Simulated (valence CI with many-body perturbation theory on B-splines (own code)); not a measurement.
E1 transitions of Bk⁹⁰⁺

Method: relativistic CI+MBPT: five valence electrons over a frozen Dirac-Fock core [He], a basis of 11 s, 11 p, 10 d, 8 f, 5 g, 2 h functions for each j, with the one-electron correlation potential Σ1 (screened to all orders), the two-electron term Σ2, the three-electron term Σ3, Breit, model QED; selected single and double excitations, second order for the rest, scaled by the run's own slope (own B-spline code, finite nucleus).

The last digits are not significant, and no measured levels were compared; by estimate large intervals hold to a few tenths of a per cent, small ones and those within an open d or f shell to about a per cent. Among the levels kept, up to 7600 cm⁻¹ of a level comes from second order outside the variational space, and about a tenth of that is noise between levels of different J, which matters for small intervals.

Lines 51 to 100 of 600 in falling wavelength, among levels below 220120 × 10³ cm⁻¹, chosen from the strongest by gf and those to the six lowest levels. Wavelengths and rates use the calculated energies. Electric multipoles are in the length gauge, E1 and E2 with the static RPA response of the core. Weak lines are less certain than strong ones. Lines between different terms over intervals too small for the method are left out, as are lines whose strength nearly cancels. The highest levels of a list are the least certain.

Levels are named by their leading jj configuration (3d3/2^4 stands for four electrons in 3d with j = 3/2), which in mixed levels can hold well under half, so a name can repeat and another be missing. Letters in brackets count levels of one name in rising energy.

| λ vac (Å) | Upper | Lower | A (s⁻¹) | log gf | Branch % |
| --- | --- | --- | --- | --- | --- |
| 26.42 | (2s^2 2p1/2 2p3/2 3d5/2) J=5/2 [b] | (2s^2 2p1/2 2p3/2 3p3/2) J=3/2 [b] | 1.28e+11 | -1.10 | 0.0 |
| 26.32 | (2s 2p1/2^2 2p3/2 3d5/2) J=3/2 [b] | (2s 2p1/2^2 2p3/2 3p3/2) J=1/2 [b] | 3.74e+11 | -0.81 | 0.0 |
| 26.31 | (2s^2 2p1/2 2p3/2 3d5/2) J=7/2 [a] | (2s^2 2p1/2 2p3/2 3p3/2) J=5/2 [a] | 1.86e+11 | -0.81 | 0.9 |
| 26.12 | (2s 2p1/2^2 2p3/2 3d5/2) J=5/2 [b] | (2s 2p1/2^2 2p3/2 3p3/2) J=3/2 [b] | 4.38e+11 | -0.57 | 0.0 |
| 25.97 | (2s 2p1/2^2 2p3/2 3d5/2) J=3/2 [a] | (2s 2p1/2^2 2p3/2 3p3/2) J=1/2 [a] | 1.91e+11 | -1.11 | 0.0 |
| 25.97 | (2s^2 2p1/2 2p3/2 3d5/2) J=7/2 [b] | (2s^2 2p1/2 2p3/2 3p3/2) J=5/2 [b] | 4.18e+11 | -0.47 | 0.0 |
| 25.86 | (2s 2p1/2^2 2p3/2 3d5/2) J=3/2 [b] | (2s 2p1/2^2 2p3/2 3p3/2) J=3/2 [b] | 1.27e+11 | -1.29 | 0.0 |
| 25.79 | (2s^2 2p1/2^2 3d5/2) J=5/2 | (2s^2 2p1/2^2 3p3/2) J=3/2 | 5.42e+11 | -0.49 | 0.0 |
| 25.65 | (2s 2p1/2^2 2p3/2 3d5/2) J=7/2 [b] | (2s 2p1/2^2 2p3/2 3p3/2) J=5/2 [b] | 5.46e+11 | -0.37 | 0.0 |
| 25.59 | (2s 2p1/2^2 2p3/2 3p3/2) J=5/2 [a] | (2s^2 2p1/2 2p3/2 3p3/2) J=5/2 [b] | 9.63e+10 | -1.25 | 0.0 |
| 25.54 | (2s^2 2p1/2 2p3/2 3d5/2) J=9/2 | (2s^2 2p1/2 2p3/2 3p3/2) J=7/2 | 5.52e+11 | -0.27 | 37.2 |
| 25.49 | (2s 2p1/2^2 2p3/2 3d5/2) J=5/2 [a] | (2s 2p1/2^2 2p3/2 3p3/2) J=3/2 [a] | 2.85e+11 | -0.78 | 0.0 |
| 25.20 | (2s 2p1/2^2 2p3/2 3p3/2) J=5/2 [a] | (2s^2 2p1/2 2p3/2 3p3/2) J=3/2 [b] | 2.28e+11 | -0.89 | 0.0 |
| 25.06 | (2s 2p1/2^2 2p3/2 3d5/2) J=9/2 | (2s^2 2p1/2 2p3/2 3d5/2) J=7/2 [a] | 8.99e+10 | -1.07 | 6.8 |
| 24.91 | (2s^2 2p1/2 2p3/2 3d5/2) J=5/2 [a] | (2s^2 2p1/2 2p3/2 3p3/2) J=3/2 [a] | 3.80e+11 | -0.67 | 0.0 |
| 24.72 | (2s 2p1/2^2 2p3/2 3d5/2) J=5/2 [b] | (2s 2p1/2^2 2p3/2 3p3/2) J=5/2 [b] | 9.55e+10 | -1.28 | 0.0 |
| 24.72 | (2s 2p1/2^2 2p3/2 3p3/2) J=7/2 | (2s^2 2p1/2 2p3/2 3p3/2) J=5/2 [a] | 4.31e+11 | -0.50 | 0.2 |
| 24.63 | (2s 2p1/2^2 2p3/2 3d5/2) J=1/2 | (2s 2p1/2^2 2p3/2 3p3/2) J=1/2 [a] | 4.38e+11 | -1.10 | 0.0 |
| 24.34 | (2s 2p1/2^2 2p3/2 3p3/2) J=3/2 [a] | (2s^2 2p1/2 2p3/2 3p3/2) J=1/2 [a] | 2.98e+11 | -0.98 | 0.0 |
| 23.79 | (2s^2 2p1/2 2p3/2 3d5/2) J=7/2 [b] | (2s^2 2p1/2 2p3/2 3p3/2) J=7/2 | 1.53e+11 | -0.98 | 0.0 |
| 23.76 | (2s 2p1/2^2 2p3/2 3d5/2) J=3/2 [a] | (2s^2 2p1/2 2p3/2 3d5/2) J=3/2 [a] | 2.25e+11 | -1.12 | 0.0 |
| 23.54 | (2s 2p1/2^2 2p3/2^2) J=5/2 | (2s^2 2p1/2 2p3/2^2) J=5/2 | 4.17e+10 | -1.68 | 0.1 |
| 23.19 | (2s 2p1/2^2 2p3/2 3d5/2) J=7/2 [a] | (2s^2 2p1/2 2p3/2 3d5/2) J=7/2 [a] | 8.89e+10 | -1.24 | 0.0 |
| 22.98 | (2s^2 2p1/2 2p3/2 3d5/2) J=3/2 [b] | (2s^2 2p1/2 2p3/2 3p3/2) J=3/2 [a] | 3.36e+11 | -0.97 | 0.0 |
| 22.71 | (2s 2p1/2^2 2p3/2^2) J=5/2 | (2s^2 2p1/2 2p3/2^2) J=3/2 | 5.55e+10 | -1.59 | 0.1 |
| 20.68 | (2s 2p1/2^2 2p3/2^2) J=1/2 | (2s^2 2p1/2 2p3/2^2) J=1/2 | 1.35e+11 | -1.76 | 0.1 |
| 20.00 | (2s 2p1/2^2 2p3/2 3d5/2) J=7/2 [b] | (2s^2 2p1/2 2p3/2 3d5/2) J=9/2 | 9.36e+10 | -1.35 | 0.0 |
| 18.22 | (2p1/2^2 2p3/2^2 3p1/2) J=5/2 | (2s 2p1/2 2p3/2^2 3p1/2) J=7/2 | 2.23e+11 | -1.18 | 0.0 |
| 18.13 | (2s^2 2p1/2^2 4d3/2) J=3/2 | (2s^2 2p1/2^2 4p1/2) J=1/2 | 5.14e+12 | 0.01 | 0.8 |
| 18.03 | (2s 2p1/2^2 2p3/2^2) J=3/2 | (2s^2 2p1/2 2p3/2^2) J=5/2 | 1.61e+11 | -1.50 | 0.0 |
| 17.96 | (2p1/2^2 2p3/2^2 3s) J=5/2 | (2s 2p1/2 2p3/2^2 3s) J=7/2 | 1.74e+11 | -1.30 | 0.0 |
| 17.70 | (2s^2 2p1/2^2 4p3/2) J=3/2 | (2s^2 2p1/2^2 4s) J=1/2 | 6.47e+12 | 0.08 | 4.0 |
| 17.54 | (2s 2p1/2^2 2p3/2^2) J=3/2 | (2s^2 2p1/2 2p3/2^2) J=3/2 | 4.54e+10 | -2.08 | 0.0 |
| 17.30 | (2p1/2^2 2p3/2^3) J=3/2 | (2s 2p1/2 2p3/2^3) J=5/2 | 2.75e+11 | -1.31 | 0.1 |
| 9.941 | (2s^2 2p1/2^2 6p1/2) J=1/2 | (2s^2 2p1/2^2 5d3/2) J=3/2 | 1.96e+13 | -0.24 | 9.5 |
| 9.912 | (2s^2 2p1/2^2 6s) J=1/2 | (2s^2 2p1/2^2 5p3/2) J=3/2 | 3.18e+13 | -0.03 | 12.2 |
| 9.188 | (2s^2 2p1/2^2 6p3/2) J=3/2 | (2s^2 2p1/2^2 5d5/2) J=5/2 | 9.49e+12 | -0.32 | 9.8 |
| 9.177 | (2s^2 2p1/2^2 6d3/2) J=3/2 | (2s^2 2p1/2^2 5f5/2) J=5/2 | 4.38e+12 | -0.66 | 1.6 |
| 9.103 | (2s^2 2p1/2^2 6d5/2) J=5/2 | (2s^2 2p1/2^2 5f7/2) J=7/2 | 3.37e+12 | -0.60 | 0.6 |
| 9.070 | (2s^2 2p1/2^2 6f5/2) J=5/2 | (2s^2 2p1/2^2 5g7/2) J=7/2 | 1.01e+12 | -1.13 | 0.3 |
| 9.070 | (2s^2 2p1/2^2 6f7/2) J=7/2 | (2s^2 2p1/2^2 5g9/2) J=9/2 | 8.92e+11 | -1.06 | 0.3 |
| 8.986 | (2s^2 2p1/2^2 6h9/2) J=9/2 | (2s^2 2p1/2^2 5g9/2) J=9/2 | 2.47e+12 | -0.52 | 2.1 |
| 8.935 | (2s^2 2p1/2^2 6h11/2) J=11/2 | (2s^2 2p1/2^2 5g9/2) J=9/2 | 1.13e+14 | 1.21 | 98.4 |
| 8.923 | (2s^2 2p1/2^2 6g7/2) J=7/2 | (2s^2 2p1/2^2 5f7/2) J=7/2 | 2.72e+12 | -0.59 | 1.5 |
| 8.855 | (2s^2 2p1/2^2 6h9/2) J=9/2 | (2s^2 2p1/2^2 5g7/2) J=7/2 | 1.12e+14 | 1.12 | 96.2 |
| 8.848 | (2s^2 2p1/2^2 6g9/2) J=9/2 | (2s^2 2p1/2^2 5f7/2) J=7/2 | 7.59e+13 | 0.95 | 43.5 |
| 8.767 | (2s^2 2p1/2^2 6f5/2) J=5/2 | (2s^2 2p1/2^2 5d5/2) J=5/2 | 3.39e+12 | -0.63 | 1.1 |
| 8.704 | (2s^2 2p1/2^2 6g7/2) J=7/2 | (2s^2 2p1/2^2 5f5/2) J=5/2 | 7.41e+13 | 0.83 | 41.4 |
| 8.642 | (2s^2 2p1/2^2 6f7/2) J=7/2 | (2s^2 2p1/2^2 5d5/2) J=5/2 | 4.88e+13 | 0.64 | 15.9 |
| 8.470 | (2s^2 2p1/2^2 6d3/2) J=3/2 | (2s^2 2p1/2^2 5p3/2) J=3/2 | 5.45e+12 | -0.63 | 2.0 |

Q: How does gf follow from A for the line at 8.767 Å?

A: gf = 1.4992 × (2J+1)_upper × A / σ², with σ = 11406272 cm⁻¹ and 2J+1 = 6: gf = 0.234.

The run behind this took 4.1 min (wall time) on one thread of Arm Neoverse N1. The host was shared, so the time is rough.
